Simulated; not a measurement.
PBE-D3(BJ) against CCSD(T) for LaH3, multiplicity 1. Each level is taken at its own relaxed geometries (where no basis is named, def2-TZVP with def2 ECPs; no orbitals frozen; DFT functionals carry a dispersion term only where D3 is named).

The structure compared is the lowest at CCSD(T) among those that both levels reach and that pass the checks made (modes over 15 cm⁻¹, clear bonding, no singlet with degenerate open orbitals and, where defined, T1 under 0.022 for singlets or 0.03 for open shells and <S²> within 0.1 of the pure value). Its geometry at CCSD(T):

```xyz
4

La     0.0000     0.0000     0.5011
H      2.0177     0.0000    -0.1671
H     -1.0089     1.7474    -0.1671
H     -1.0089    -1.7474    -0.1671
```
Charge 0, spin multiplicity 1.

```
quantity                                                                           HF  PBE-D3(BJ)  PBE0-D3(BJ)    MP2  CCSD(T)
------------------------------------------------------------------------------  -----  ----------  -----------  -----  -------
D3h saddle (trigonal planar; mode on H atoms) above the C3v minimum (kcal/mol)    0.4         [?]          1.9    1.6      1.8
mean La–H bond (Å)                                                              2.165         [?]        2.116  2.119    2.125
highest mode (cm⁻¹)                                                              1425         [?]         1428   1458     1433
harmonic zero-point energy (kcal/mol)                                            7.70         [?]         7.86   7.98     7.83
```

### Question
Estimate the withheld PBE-D3(BJ) values from the levels shown.

### Answer

- D3h saddle (trigonal planar; mode on H atoms) above the C3v minimum (kcal/mol), PBE-D3(BJ): 2.9
- mean La–H bond (Å), PBE-D3(BJ): 2.120
- highest mode (cm⁻¹), PBE-D3(BJ): 1398
- harmonic zero-point energy (kcal/mol), PBE-D3(BJ): 7.69

PBE-D3(BJ) − CCSD(T): D3h saddle (trigonal planar; mode on H atoms) above the C3v minimum (kcal/mol) +1.0; mean La–H bond (Å) -0.006; highest mode (cm⁻¹) -34; harmonic zero-point energy (kcal/mol) -0.14.

Energy differences are electronic, without zero-point terms. The ab initio and DFT runs are restricted. Only some starts were tried; other isomers or loose complexes may lie lower. Modes are matched by rank, not by symmetry. 

CCSD(T) is a level with limits of its own, so these are differences from it and not errors. Differences are taken before rounding.
Like structures have the same bonds, angles within 12° and torsions within 30°; open shells and d-metal species must also agree within 0.045 Å and 12 % in the top mode, and such a diatomic may not be both longer by over 0.015 Å and stiffer by over 3 % at one level, to screen out the grossest mismatches of electronic state.
Spin–orbit coupling is left out, which matters for heavy atoms.
CCSD(T): Frozen orbitals beyond the core potentials: 0.
Bonds are judged by distance (1.2 times the sum of covalent radii, 1.32 for bridging hydrogen, 1.5 where pieces are held stiffly; atoms across a flat four-ring of two O, N, S or halogen bridges, and doubly bridged s-block atoms, are not joined).
